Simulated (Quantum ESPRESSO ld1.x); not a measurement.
ld1.x (Quantum ESPRESSO 7.5) input

```
 &input
    atom='Am',
    iswitch=1,
    rel=1,
    lsd=1,
    dft='SLA-VWN',
    config='[Xe] 4f14 5d10',
    verbosity='high',
    prefix='ld1',
    max_out_wfc=37,
    file_charge='ld1.rho',
 /
```

Command: `OMP_NUM_THREADS=1 ld1.x < ld1.in > ld1.out`

It prints, in part:

```
     Program LD1 v.7.5 starts

     --------------------------- All-electron run ----------------------------

     scalar relativistic calculation

     atomic number is 95.00
     dft =SLA-VWN   lsd =1 sic =0 latt =0  beta=0.20 tr2=1.0E-14
     Exchange-correlation= SLA-VWN
                           (   1   2   0   0   0   0   0)
     mesh =2145 r(mesh) =  99.29777 a.u. xmin = -8.00 dx = 0.00800
     1 Ry =  13.60569312 eV, c = 137.03599908

     n l     nl                  e(Ry)          e(Ha)          e(eV)
     1 0     1S 1( 1.00)   -9253.394700377   -4626.697350189-125898.8486393
     2 0     2S 1( 1.00)   -1771.239531975    -885.619765988 -24098.9415194
     2 1     2P 1( 3.00)   -1457.684822168    -728.842411084 -19832.8123605
     3 0     3S 1( 1.00)    -469.765540457    -234.882770228  -6391.4857832
     3 1     3P 1( 3.00)    -383.475688638    -191.737844319  -5217.4525397
     4 0     4S 1( 1.00)    -139.426371747     -69.713185873  -1896.9924272
     4 1     4P 1( 3.00)    -111.247980126     -55.623990063  -1513.6058781
     3 2     3D 1( 5.00)    -312.604747575    -156.302373787  -4253.2042643
     5 0     5S 1( 1.00)     -49.118593282     -24.559296641   -668.2925068
     5 1     5P 1( 3.00)     -39.976923681     -19.988461840   -543.9137556
     4 2     4D 1( 5.00)     -84.312389516     -42.156194758  -1147.1284982
     4 3     4F 1( 7.00)     -56.263128581     -28.131564290   -765.4988616
     5 2     5D 1( 5.00)     -30.587163322     -15.293581661   -416.1595577
     1 0     1S 2( 1.00)   -9253.394700377   -4626.697350189-125898.8486393
     2 0     2S 2( 1.00)   -1771.239531975    -885.619765988 -24098.9415194
     2 1     2P 2( 3.00)   -1457.684822168    -728.842411084 -19832.8123605
     3 0     3S 2( 1.00)    -469.765540457    -234.882770228  -6391.4857832
     3 1     3P 2( 3.00)    -383.475688638    -191.737844319  -5217.4525397
     4 0     4S 2( 1.00)    -139.426371747     -69.713185873  -1896.9924272
     4 1     4P 2( 3.00)    -111.247980126     -55.623990063  -1513.6058781
     3 2     3D 2( 5.00)    -312.604747575    -156.302373787  -4253.2042643
     5 0     5S 2( 1.00)     -49.118593282     -24.559296641   -668.2925068
     5 1     5P 2( 3.00)     -39.976923681     -19.988461840   -543.9137556
     4 2     4D 2( 5.00)     -84.312389516     -42.156194758  -1147.1284982
     4 3     4F 2( 7.00)     -56.263128581     -28.131564290   -765.4988616
     5 2     5D 2( 5.00)     -30.587163322     -15.293581661   -416.1595577

     final scf error:  5.5E-16 reached in  28 iterations

     Etot =  -60585.218939 Ry,  -30292.609469 Ha, -824303.896672 eV
     Total magnetization:    0.00 Bohr mag.

     Ekin =   72413.662687 Ry,   36206.831343 Ha,  985238.072429 eV
     Encl = -152565.681375 Ry,  -76282.840687 Ha,-2075761.841883 eV
     Eh   =   20513.139129 Ry,   10256.569565 Ha,  279095.475983 eV
     Exc  =    -946.339380 Ry,    -473.169690 Ha,  -12875.603201 eV
```

Run on one thread of a shared host, so times are rough (Intel(R) Xeon(R) Processor @ 2.60GHz): 0.91 s of CPU time, 0.95 s wall, 28 iterations on 2145 mesh points.
